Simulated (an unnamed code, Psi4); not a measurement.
The unnamed code was given this input:
Unnamed-code input:
```yaml
crystal:
  periodic: [false, false, false]
  atoms:
    - {symbol: Al, position_ang: [1.33960302, -0.03754370, -0.02290209]}
    - {symbol: Al, position_ang: [-1.33960302, 0.03754370, 0.02290209]}
    - {symbol: N, position_ang: [0.03897850, 1.40301869, -0.02003304]}
    - {symbol: H, position_ang: [0.04165688, 2.00172129, -0.84482882]}
    - {symbol: H, position_ang: [0.07019173, 2.02423356, 0.78734413]}
    - {symbol: F, position_ang: [2.12685349, -0.03881342, 1.41993496]}
    - {symbol: F, position_ang: [2.07594863, -0.07897428, -1.49178681]}
    - {symbol: N, position_ang: [-0.03897850, -1.40301869, 0.02003304]}
    - {symbol: H, position_ang: [-0.07019173, -2.02423356, -0.78734413]}
    - {symbol: H, position_ang: [-0.04165688, -2.00172129, 0.84482882]}
    - {symbol: F, position_ang: [-2.07594863, 0.07897428, 1.49178681]}
    - {symbol: F, position_ang: [-2.12685349, 0.03881342, -1.41993496]}
basis:
  gaussian:
    orbitals: STO-3G
hamiltonian:
  xc: b3lyp5
accuracy: high
```

Task: Give the equivalent Psi4 input.

Result: One answer among several that fit: 
```
memory 2 GB

molecule mol {
0 1
Al    1.339603   -0.037544   -0.022902
Al   -1.339603    0.037544    0.022902
N     0.038978    1.403019   -0.020033
H     0.041657    2.001721   -0.844829
H     0.070192    2.024234    0.787344
F     2.126853   -0.038813    1.419935
F     2.075949   -0.078974   -1.491787
N    -0.038978   -1.403019    0.020033
H    -0.070192   -2.024234   -0.787344
H    -0.041657   -2.001721    0.844829
F    -2.075949    0.078974    1.491787
F    -2.126853    0.038813   -1.419935
}

set {
  basis sto-3g
  reference rks
  scf_type pk
  puream true
  d_convergence 1e-8
  dft_radial_points 99
  dft_spherical_points 590
}

energy('b3lyp5')
print_variables()
```

Both were run: the unnamed code gave -983.057618 Eh and Psi4 -983.057614 Eh, 0.004 mEh apart.
